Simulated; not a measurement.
Ideal-gas functions of B2FH5Si, SMILES `BB[SiH2]F` at 800 K and 1 bar, from a frequency run at PBE0-D4/def2-TZVP.

Molar mass 73.75 g/mol, point group Cs (symmetry number 1), electronic degeneracy 1, moments of inertia 49.267, 141.193, 180.323 u Å². Harmonic wavenumbers (cm⁻¹, unscaled): 90, 95, 266, 303, 347, 543, 551, 678, 755, 819, 850, 896, 923, 954, 1001, 1155, 2206, 2212, 2563, 2601, 2630.

Use S(trans) = R[1.5 ln M + 2.5 ln T − 1.1517]; rotational temperatures θ = 24.2544 K / I; S(rot) = R[ln(√π/σ · √(T³/θAθBθC)) + 1.5]; for each mode x = 1.438777 ν̃/T, S = R[x/(eˣ − 1) − ln(1 − e⁻ˣ)] and H = RT x/(eˣ − 1); 1 cm⁻¹ = 0.0119627 kJ/mol; R = 8.31446 J/(mol·K).

Problem. By hand: the entropy, in J/(mol·K).

Solution. Translation 183.0. Rotation: θ = 0.4923, 0.1718, 0.1345 K, giving 119.2. Vibration, mode by mode: 23.46, 23.02, 14.52, 13.46, 12.37, 8.83, 8.72, 7.16, 6.38, 5.81, 5.55, 5.19, 4.99, 4.78, 4.47, 3.59, 0.80, 0.79, 0.47, 0.44, 0.42, in all 155.2. Electronic 0.0. Sum 457.4 J/(mol·K).

Problem. By hand: H − E and G − E in kJ/mol, counted from the electronic energy.

Solution. Zero-point energy ½ × 22438 × 0.0119627 = 134.2; thermal vibration 61.3; translation, rotation and pV give 4 RT = 26.6. H − E = 222.1 kJ/mol, and G − E = 222.1 − 800 × 457.4/1000 = -143.8 kJ/mol.

Vibration gives 34 % of the entropy, 46.5 J/(mol·K) of it from the modes under 150 cm⁻¹: soft modes count most, and the harmonic formula is weakest for them. The sum counts one conformer and one mirror image; others add a mixing term.

Wall times of runs on this molecule (9 atoms): PBE0-D4/def2-TZVP relaxation, 35 s; PBE0-D4/def2-TZVP vibrational analysis, 1.8 min. They ran on 2 threads of Arm Neoverse V1. The hosts were shared, and the program was a development build.
